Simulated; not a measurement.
Values are calculated unless marked as measured or tabulated.
Problem. Orbital eigenvalues (eV) of the rutherfordium ion Rf10+, [Rn] 5f8, of relativity; Dirac values are averaged over j with weights 2j + 1. Spin-unpolarised spherical Kohn-Sham, PBE, point nucleus unless stated (finite: rms radius 5.9532 fm), a radial shooting solver on a logarithmic mesh with Libxc functionals. A level marked "c x" has the speed of light scaled by that factor and shares open shells by 2j + 1; other Dirac levels either fill j = l - 1/2 first or share by 2j + 1.

shell  non-rel.
3p      -5901.5
3d      -5285.1
4s      -1809.0
4p      -1650.0
4d      -1351.8
4f      -933.85
5s      -542.53
5p      -475.23
5d      -353.98
5f      -202.27
6s      -195.50
6p      -171.50

Give the values at the level "Dirac, 2j+1 shares, finite nucleus".

Solution. 
shell  Dirac, 2j+1 shares, finite nucleus  change of magnitude (%)
3p                                -6689.7                   +13.36
3d                                -5252.6                    -0.61
4s                                -2384.5                   +31.81
4p                                -1864.7                   +13.01
4d                                -1336.6                    -1.12
4f                                -867.54                    -7.10
5s                                -701.65                   +29.33
5p                                -528.32                   +11.17
5d                                -344.77                    -2.60
5f                                -185.29                    -8.39
6s                                -233.88                   +19.64
6p                                -182.41                    +6.37

Time and hardware: of two timed runs behind this, the shorter took 0.18 s of wall time and the longer 0.24 s, on one thread (processor not recorded).
